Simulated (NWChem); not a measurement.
Molecule: CH7AlO; SMILES of its parts O.[CH3][AlH2]

```xyz
10

Al     0.5889     0.0723    -0.1611
H      0.9684    -0.4295    -1.6562
H      1.6245    -0.3245     1.0225
C     -0.5179     1.6936     0.0458
H     -1.3640     1.7268    -0.6731
H      0.0916     2.6053    -0.1391
H     -0.9385     1.7956     1.0688
O     -0.6977    -1.5061     0.2146
H     -0.7022    -2.0984    -0.5636
H     -0.3346    -2.0397     0.9493
```
Atoms are numbered in this order, from 1.

Geometry: optimised at PBE-D3(BJ)/def2-SVP.

 Unshifted, non-relativistic core excitations; the lowest 4 roots alone, so stronger bands may lie above.

Task: List the first O K-edge excitations from PBE0/def2-TZVP, restricted-window TDA (NWChem).

Result: 
```tsv
state	energy (eV)	dipole oscillator strength	leading excitation (squared amplitude)
S1	522.4	0.0107	1s of atom 8 or its equivalents → LUMO (0.96)
S2	524.1	0.0334	1s of atom 8 or its equivalents → LUMO+3 (0.97)
S3	525.1	0.0088	1s of atom 8 or its equivalents → LUMO+1 (0.62)
S4	525.2	0.0069	1s of atom 8 or its equivalents → LUMO+2 (0.61)
```
